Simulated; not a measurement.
Hf2+, 70 electrons, occupied as [Xe] 4f14 5d2. All-electron calculation, Dirac Kohn-Sham, B86b exchange with PBE correlation, spin-unpolarised, spherical densities, finite nucleus; open shells fill j = l - 1/2 first; Fermi nuclear charge, rms radius 5.347 fm. Program: a radial shooting solver on a logarithmic mesh with Libxc functionals.

Unscreened Slater integrals over Kohn-Sham orbitals (cm^-1). Large and small components are both included. Empty in this configuration: 6s1/2.

| integral | value |
|---|---|
| F0(5d3/2,5d3/2) | 95466 |
| F2(5d3/2,5d3/2) | 48649 |
| F0(5d3/2,4f7/2) | 124470 |
| F2(5d3/2,4f7/2) | 27975 |
| G3(5d3/2,4f7/2) | 10123 |
| G5(5d3/2,4f7/2) | 7665.1 |
| F0(5d3/2,4f5/2) | 124680 |
| F2(5d3/2,4f5/2) | 27482 |
| G1(5d3/2,4f5/2) | 12056 |
| G3(5d3/2,4f5/2) | 9733.4 |
| F0(5d3/2,5p3/2) | 112370 |
| F2(5d3/2,5p3/2) | 53098 |
| G1(5d3/2,5p3/2) | 62735 |
| G3(5d3/2,5p3/2) | 38290 |
| F0(5d3/2,6s1/2) | 74788 |
| G2(5d3/2,6s1/2) | 23235 |
| F0(4f7/2,4f7/2) | 299780 |
| F2(4f7/2,4f7/2) | 141790 |
| F4(4f7/2,4f7/2) | 88837 |
| F6(4f7/2,4f7/2) | 63879 |
| F0(4f7/2,4f5/2) | 302400 |
| F2(4f7/2,4f5/2) | 143150 |
| F4(4f7/2,4f5/2) | 89710 |
| G2(4f7/2,4f5/2) | 142660 |
| G4(4f7/2,4f5/2) | 89422 |
| G6(4f7/2,4f5/2) | 64310 |
| F0(4f7/2,5p3/2) | 175720 |
| F2(4f7/2,5p3/2) | 56325 |
| G2(4f7/2,5p3/2) | 27056 |
| G4(4f7/2,5p3/2) | 21168 |
| F0(4f7/2,6s1/2) | 85813 |
| G3(4f7/2,6s1/2) | 3038.3 |
| F0(4f5/2,4f5/2) | 305070 |
| F2(4f5/2,4f5/2) | 144560 |
| F4(4f5/2,4f5/2) | 90624 |
| F0(4f5/2,5p3/2) | 176260 |
| F2(4f5/2,5p3/2) | 55697 |
| G2(4f5/2,5p3/2) | 26153 |
| G4(4f5/2,5p3/2) | 20572 |
| F0(4f5/2,6s1/2) | 85904 |
| G3(4f5/2,6s1/2) | 2960.3 |
| F0(5p3/2,5p3/2) | 144080 |
| F2(5p3/2,5p3/2) | 77393 |
| F0(5p3/2,6s1/2) | 80809 |
| G1(5p3/2,6s1/2) | 7504.3 |
| F0(6s1/2,6s1/2) | 65741 |

Timing: the calculation behind this took 0.17 s (wall time) on one thread (processor not recorded).
